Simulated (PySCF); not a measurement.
These compounds are isomers of formula C₆H₆O₃.

A. `OCC1=CC(=O)CC1=O`
B. `CC(=O)c1ccc(O)o1`
C. `InChI=1S/C6H6O3/c1-4(7)5-2-6(8)9-3-5/h3H,2H2,1H3`
D. `InChI=1S/C6H6O3/c1-8-6(7)5-3-2-4-9-5/h2-4H,1H3`

Spectrum 1. $^{13}$C{$^{1}$H} NMR (computed): δ 193.8 (C), 178.6 (C), 160.0 (CH), 125.4 (C), 36.2 (CH2), 31.8 (CH3).

Spectrum 2. $^{13}$C{$^{1}$H} NMR (computed): δ 165.4 (C), 151.8 (C), 150.6 (CH), 127.7 (CH), 118.7 (CH), 53.4 (CH3).

Spectrum 3. $^{13}$C{$^{1}$H} NMR (computed): δ 207.0 (C), 203.5 (C), 175.4 (C), 148.3 (CH), 64.1 (CH2), 45.9 (CH2).

Spectrum 4. $^{13}$C{$^{1}$H} NMR (computed): δ 185.5 (C), 166.3 (C), 149.7 (C), 128.7 (CH), 91.6 (CH), 28.6 (CH3).

Level of theory: shieldings: GIAO PBE0/pcSseg-1, coordinates at the GFN2-xTB level, in PySCF (one computed conformer, one averaged value for each set of equivalent atoms, no solvent model, non-relativistic Hamiltonian).

Chemical shifts δ = σref − σ; $^{13}$C against TMS, all at this level. Shifts are as computed. Against solution values, carbons near 30 ppm lie about +3 ppm off and those near 130 ppm about +5 ppm. Of 1211 compounds with measured shifts, 218 miss one by over three times the rms of a fit or turn the order of signals round; such compounds aren't used in these exercises.

Q: Which spectrum belongs to which compound?

A: 1–C, 2–D, 3–A, 4–B.

- Spectrum 1 (C): 6 $^{13}$C signals; δC 193.8 is a ketone carbonyl carbon; δC 178.6 is an ester carbonyl carbon.
- Spectrum 2 (D): 6 $^{13}$C signals; δC 165.4 is an ester carbonyl carbon; δC 127.7 is an aromatic CH.
- Spectrum 3 (A): 6 $^{13}$C signals; δC 207.0 is a ketone carbonyl carbon; δC 203.5 is a ketone carbonyl carbon.
- Spectrum 4 (B): 6 $^{13}$C signals; δC 185.5 is a ketone carbonyl carbon; δC 166.3 is an aromatic carbon bearing oxygen.

Time and hardware: 4 timed runs behind this (PBE0/pcSseg-1 NMR shielding; inputs of 15 atoms) needed 25 to 72 s of wall time each, on one thread of AMD EPYC 7571 or Arm Neoverse V1 (where recorded). Some hosts were shared with other jobs.
